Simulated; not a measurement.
Values are calculated unless marked as measured or tabulated.
Task: Species: the nobelium ion No22+. Configuration: [Hg]. Level of theory: scalar-relativistic Kohn-Sham, BLYP, spin-polarised, spherical densities, finite nucleus; Fermi nuclear charge, rms radius 5.9 fm (estimated from 0.836 A^(1/3) + 0.57 fm) (a radial shooting solver on a logarithmic mesh with Libxc functionals). Some entries of the table are withheld. Estimate them.

| orbital | occ. | eigenvalue (eV) | <r^2> (bohr^2) |
|---|---|---|---|
| 1s | 2 | -150487.3 | 0.0001927 |
| 2s | 2 | -29755.79 | 0.002838 |
| 2p | 6 | -23799.35 | 0.002706 |
| 3s | 2 | (1) | 0.01824 |
| 3p | 6 | -6535.496 | (2) |
| 3d | 10 | -5352.050 | 0.01725 |
| 4s | 2 | -2579.902 | 0.08208 |
| 4p | 6 | -2052.592 | 0.09879 |
| 4d | 10 | -1600.813 | (3) |
| 4f | 14 | -1152.079 | 0.09857 |
| 5s | 2 | -984.3146 | (4) |
| 5p | 6 | -806.1810 | 0.3988 |
| 5d | 10 | -639.1996 | 0.4886 |
| 6s | 2 | (5) | 1.038 |

Result: 
(1) 3s eigenvalue (eV): -8151.687
(2) 3p <r^2> (bohr^2): 0.02050
(3) 4d <r^2> (bohr^2): 0.1063
(4) 5s <r^2> (bohr^2): 0.3182
(5) 6s eigenvalue (eV): -491.5935

The calculation behind this needed 0.38 s (wall time) on one thread (processor not recorded).
